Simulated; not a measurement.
The phosphorus ion P3+, 12 electrons, occupied as [Ne] 3s2.

All-electron calculation, Dirac Kohn-Sham, PBE, spin-unpolarised, spherical densities, finite nucleus; Fermi nuclear charge, rms radius 3.1889 fm. Program: a radial shooting solver on a logarithmic mesh with Libxc functionals.

Energy parts (hartree):
total: -339.74840
kinetic: 341.07024
electron-nucleus: -793.93895
Hartree: 135.15380
exchange-correlation: -22.03348

Orbitals (lengths in bohr, moments of r in powers of bohr; <r^-3> diverges for s and p1/2; r(max) is where P^2 peaks; r(90%) holds 90 % of the orbital's charge):
orbital  occ.  eigenvalue (hartree)  r(90%)   r(max)  <r^-3>
1s1/2       2             -78.04879   0.185  0.06764       -
2s1/2       2              -7.80464   0.814   0.4183       -
2p1/2       2              -6.01289   0.805   0.3523       -
2p3/2       4              -5.97892   0.808   0.3540   63.34
3s1/2       2              -1.67618    2.47    1.474       -

The highest occupied level is 3s1/2 at -45.611 eV. Summed over all electrons, <r^2> = 8.795 bohr^2, which gives a Langevin (diamagnetic) susceptibility term of -6.97 x 10^-6 cm^3/mol. The density falls to 0.001 e/bohr^3 at r = 3.08 bohr.

Time and hardware: the run behind this needed 0.05 s of wall time on one thread (processor not recorded).
